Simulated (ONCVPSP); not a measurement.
Plane-wave convergence, ONCV potential for boron (B)

```json
{
 "Element": "B (Z = 5)",
 "Generator": "ONCVPSP 4.0.1",
 "Type": "optimised norm-conserving Vanderbilt (ONCV)",
 "Functional": "PBE",
 "Relativity": "scalar-relativistic",
 "Frozen core": "[He]",
 "Valence charge": "3",
 "Reference configuration": "2s2 2p0.5 (charge +0.5)",
 "Partial waves": "2s: rc 1.35 bohr, ncon 4, nbas 8, qcut 5.1 1/bohr, local; 2p: rc 3.80 bohr, ncon 4, nbas 8, qcut 3.3 1/bohr, 2 projectors, debl 3.1 Ha; d scattering state at 0.1 Ha: rc 3.60 bohr, ncon 4, nbas 7, qcut 3 1/bohr, 3 projectors, debl 2.6 Ha",
 "Local potential": "the s channel",
 "Core correction": "none"
}
```

For each optimised wave give the share of its norm inside rc, the residual kinetic energy above qcut (Ha) and the cutoffs (Ha) for errors of 10, 1, 0.1 and 0.01 mHa per electron.

```json
{"wave": "2s", "norm inside rc": "0.280", "residual KE": "4.5e-04", "10 mHa": "6.9", "1 mHa": "11.5", "0.1 mHa": "29.1", "0.01 mHa": "87.5"}
{"wave": "2p", "norm inside rc": "0.937", "residual KE": "1.0e-05", "10 mHa": "3.1", "1 mHa": "4.0", "0.1 mHa": "4.9", "0.01 mHa": "6.0"}
{"wave": "p projector 2", "norm inside rc": "0.207", "residual KE": "1.4e-03", "10 mHa": "4.6", "1 mHa": "7.3", "0.1 mHa": "17.6", "0.01 mHa": "22.0"}
{"wave": "d projector 1", "norm inside rc": "0.348", "residual KE": "1.7e-05", "10 mHa": "1.3", "1 mHa": "2.7", "0.1 mHa": "3.7", "0.01 mHa": "5.7"}
{"wave": "d projector 2", "norm inside rc": "0.203", "residual KE": "6.0e-02", "10 mHa": "5.8", "1 mHa": "15.7", "0.1 mHa": "18.8", "0.01 mHa": "23.6"}
{"wave": "d projector 3", "norm inside rc": "0.163", "residual KE": "1.5e+00", "10 mHa": "24.3", "1 mHa": "31.1", "0.1 mHa": "47.6", "0.01 mHa": "76.9"}
```

The occupied waves need 12 Ha and 29 Ha for 1 and 0.1 mHa. The cutoffs count occupied waves only; projector 3 of the d channel, the hardest unoccupied one, needs 31 Ha at the loose tolerance. Note: no bound ghost flagged; GHOST(+) flagged for p at 91.9 eV. Its largest configuration-test error is +400 meV.

Run time: the ONCVPSP run behind this needed 4.8 s of wall time on one thread (processor not recorded).
